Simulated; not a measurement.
Reactions of C2H6O3Si, SMILES `O=CO[SiH2]CO`.

Isolated molecules relaxed with PBE0-D4/def2-TZVP; ΔE leaves out vibrations. CCSD(T)/CBS adds triple-zeta CCSD(T) − MP2 to the extrapolated MP2 energy (def2 sets, frozen cores). This one scheme is used for every species. Functionals use def2-TZVPP. For As, Ge outer-core shells are correlated without core-valence functions, which leaves a few kJ/mol of doubt a bond. Scalar relativity is left out up to krypton. One conformer a species, not always the lowest. Close contacts that the SMILES don't draw, and that count in the energies: B···O 1.69 Å in `OCBBCl`.

```tsv
reaction	ωB97M-V (kJ/mol)
`O=CO[SiH2]CO` + `OBS` → `OBSCO` + `O=CO[SiH3]`	25
`O=CO[SiH2]CO` + `[SH][GeH3]` → `O=CO[SiH3]` + `OC[S][GeH3]`	32
`O=CO[SiH2]CO` + CH₃SH → `CSCO` + `O=CO[SiH3]`	13
`O=CO[SiH2]CO` + `O[SiH2]F` → `O=CO[SiH2]F` + `OC[SiH2]O`	15
`O=CO[SiH2]CO` + `FBBCl` → `O=CO[SiH2]F` + `OCBBCl`	-29
`O=CO[SiH2]CO` + benzene → `O=Cc1ccccc1` + `OC[SiH2]O`	25
`O=CO[SiH2]CO` + `CCF` → `OC[SiH2]F` + `CCOC=O`	-52
`O=CO[SiH2]CO` + arsine → `OC[SiH2][AsH2]` + `O=CO`	55
```

Give the CCSD(T)/CBS values in the same order. (Estimate.)

The calculation gave: 24, 28, 11, 15, -29, 19, -56, 53 kJ/mol.

Largest T1 diagnostic: 0.016, for `O=CO`.

Wall times of runs on species here: CCSD(T)/def2-TZVPP single point (21 runs), 0.95 s to 5.6 min each. They ran on 2 to 4 threads of various AMD EPYC, Arm Neoverse and Intel Xeon processors (where recorded), plus one NVIDIA H100 GPU for one of the runs. Some shared hosts and GPUs; development build.
